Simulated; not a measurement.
Geometry optimisation of CoC₄⁻.

```yaml
crystal:
  periodic: [false, false, false]
  atoms:
    - {symbol: Co, position_ang: [-1.121864, -0.185496, 0.032420]}
    - {symbol: C, position_ang: [0.147512, -1.672766, 0.384866]}
    - {symbol: C, position_ang: [0.592692, 0.787130, -0.175221]}
    - {symbol: C, position_ang: [0.752842, -0.550364, 0.134126]}
    - {symbol: C, position_ang: [-0.371182, 1.621496, -0.376201]}
basis:
  gaussian: {orbitals: def2-SVPD}
total_charge: -1
hamiltonian: {xc: r2scan, dispersion: d4}
scf: {lower_state_search: "off"}
output: {orbitals: {seedname: orbitals}}
relax: {f_tol: 0.02, max_steps: 100}
```

```sh
$ dft run in.yaml --threads 4 --pin off --events-out ev --progress --plain --max-ram 8704MiB
```

Output, abridged:

```
Functional definition: r2SCAN
mean field -41758.22602819 eV, -1534.5865017938 hartree, gradient 9.4e-7 eV, S^2 0.000000; 0 other end points of the search recorded, 0 dependent functions left out
relax step   1: F+E_penalty+E_count = -41758.26036595 eV  Δ(F+E_penalty+E_count) = +0.000e0 eV  max|allowed force component| = 1.112e0 eV/Å  Δτ_max = 0.0000 Å  (37 SCF iters, accepted)
mean field -41758.26333652 eV, -1534.5878728494 hartree, gradient 1.9e-6 eV, S^2 0.000000; 0 other end points of the search recorded, 0 dependent functions left out
relax step   2: F+E_penalty+E_count = -41758.29765251 eV  Δ(F+E_penalty+E_count) = -3.729e-2 eV  max|allowed force component| = 7.625e-1 eV/Å  Δτ_max = 0.0170 Å  (28 SCF iters, accepted)
mean field -41758.29105342 eV, -1534.5888914270 hartree, gradient 2.4e-6 eV, S^2 0.000000; 0 other end points of the search recorded, 0 dependent functions left out
relax step   3: F+E_penalty+E_count = -41758.32533732 eV  Δ(F+E_penalty+E_count) = -2.768e-2 eV  max|allowed force component| = 2.394e-1 eV/Å  Δτ_max = 0.0337 Å  (34 SCF iters, accepted)
mean field -41758.29205991 eV, -1534.5889284146 hartree, gradient 1.1e-6 eV, S^2 0.000000; 0 other end points of the search recorded, 0 dependent functions left out
relax step   4: F+E_penalty+E_count = -41758.32634663 eV  Δ(F+E_penalty+E_count) = -1.009e-3 eV  max|allowed force component| = 2.430e-1 eV/Å  Δτ_max = 0.0105 Å  (36 SCF iters, accepted)
mean field -41758.29886011 eV, -1534.5891783176 hartree, gradient 1.7e-6 eV, S^2 0.000000; 0 other end points of the search recorded, 0 dependent functions left out
relax step   5: F+E_penalty+E_count = -41758.33314686 eV  Δ(F+E_penalty+E_count) = -6.800e-3 eV  max|allowed force component| = 3.701e-1 eV/Å  Δτ_max = 0.0234 Å  (35 SCF iters, accepted)
mean field -41758.37621956 eV, -1534.5920212249 hartree, gradient 1.6e-6 eV, S^2 0.000000; 0 other end points of the search recorded, 0 dependent functions left out
relax step   6: F+E_penalty+E_count = -41758.41049118 eV  Δ(F+E_penalty+E_count) = -7.734e-2 eV  max|allowed force component| = 1.385e0 eV/Å  Δτ_max = 0.2000 Å  (54 SCF iters, accepted)
mean field -41758.48148345 eV, -1534.5958896014 hartree, gradient 1.1e-6 eV, S^2 0.000000; 0 other end points of the search recorded, 0 dependent functions left out
relax step   7: F+E_penalty+E_count = -41758.51589513 eV  Δ(F+E_penalty+E_count) = -1.054e-1 eV  max|allowed force component| = 1.003e0 eV/Å  Δτ_max = 0.0729 Å  (36 SCF iters, accepted)
mean field -41758.46855960 eV, -1534.5954146586 hartree, gradient 2.4e-6 eV, S^2 0.000000; 0 other end points of the search recorded, 0 dependent functions left out
relax step   8: F+E_penalty+E_count = -41758.50316370 eV  Δ(F+E_penalty+E_count) = +1.273e-2 eV  max|allowed force component| = 2.144e0 eV/Å  Δτ_max = 0.1460 Å  (32 SCF iters, rejected (line search))
mean field -41758.53951997 eV, -1534.5980224041 hartree, gradient 1.6e-6 eV, S^2 0.000000; 0 other end points of the search recorded, 0 dependent functions left out
relax step   9: F+E_penalty+E_count = -41758.57404573 eV  Δ(F+E_penalty+E_count) = -5.815e-2 eV  max|allowed force component| = 4.668e-1 eV/Å  Δτ_max = 0.0709 Å  (34 SCF iters, accepted)
mean field -41758.56584125 eV, -1534.5989896935 hartree, gradient 2.2e-6 eV, S^2 0.000000; 0 other end points of the search recorded, 0 dependent functions left out
relax step  10: F+E_penalty+E_count = -41758.60049407 eV  Δ(F+E_penalty+E_count) = -2.645e-2 eV  max|allowed force component| = 3.841e-1 eV/Å  Δτ_max = 0.0807 Å  (32 SCF iters, accepted)
mean field -41758.57035051 eV, -1534.5991554057 hartree, gradient 3.0e-6 eV, S^2 0.000000; 0 other end points of the search recorded, 0 dependent functions left out
relax step  11: F+E_penalty+E_count = -41758.60505285 eV  Δ(F+E_penalty+E_count) = -4.559e-3 eV  max|allowed force component| = 2.156e-1 eV/Å  Δτ_max = 0.0316 Å  (32 SCF iters, accepted)
mean field -41758.57425907 eV, -1534.5992990427 hartree, gradient 2.8e-6 eV, S^2 0.000000; 0 other end points of the search recorded, 0 dependent functions left out
relax step  12: F+E_penalty+E_count = -41758.60896882 eV  Δ(F+E_penalty+E_count) = -3.916e-3 eV  max|allowed force component| = 9.556e-2 eV/Å  Δτ_max = 0.0160 Å  (25 SCF iters, accepted)
mean field -41758.57449702 eV, -1534.5993077872 hartree, gradient 2.0e-6 eV, S^2 0.000000; 0 other end points of the search recorded, 0 dependent functions left out
relax step  13: F+E_penalty+E_count = -41758.60920054 eV  Δ(F+E_penalty+E_count) = -2.317e-4 eV  max|allowed force component| = 5.795e-2 eV/Å  Δτ_max = 0.0037 Å  (28 SCF iters, accepted)
mean field -41758.57458264 eV, -1534.5993109337 hartree, gradient 3.1e-6 eV, S^2 0.000000; 0 other end points of the search recorded, 0 dependent functions left out
relax step  14: F+E_penalty+E_count = -41758.60929053 eV  Δ(F+E_penalty+E_count) = -8.999e-5 eV  max|allowed force component| = 1.364e-2 eV/Å  Δτ_max = 0.0015 Å  (28 SCF iters, accepted)
Total energy: -41758.60930453 eV, -1534.6005869394 hartree
Atom 0 at    -1.008507    -0.101334     0.251830 Å, force    -0.013639     0.002235     0.006192 eV/Å
Atom 1 at     0.059867    -1.618778     0.048532 Å, force     0.003787    -0.001799    -0.002767 eV/Å
Atom 2 at     0.577443     0.832117     0.019785 Å, force    -0.006630     0.006073    -0.001385 eV/Å
Atom 3 at     0.792616    -0.531768     0.337560 Å, force     0.009536    -0.007715     0.001334 eV/Å
Atom 4 at    -0.421419     1.419762    -0.657717 Å, force     0.006944     0.001205    -0.003374 eV/Å
Dipole moment:    -0.534007     0.000247     0.364680 e Å
Checks for a lower state left out: stability, starts, cluster_reference, orbital_swaps, neighbouring_geometries, increment
```

Hardware: 4 threads of Arm Neoverse N1 on a shared host. Wall time 38 s.

The highest occupied level of the relaxed charge -1 singlet lies above zero (up to 0.76 eV). The electron is either unbound and held by the finite basis, or the level is raised by self-interaction error. The relaxation made no stability test and no search for a lower SCF solution. No other spin state of charge -1 was run. Another isomer (doublet) lies 0.17 eV lower at PBE0-D4/def2-TZVP.
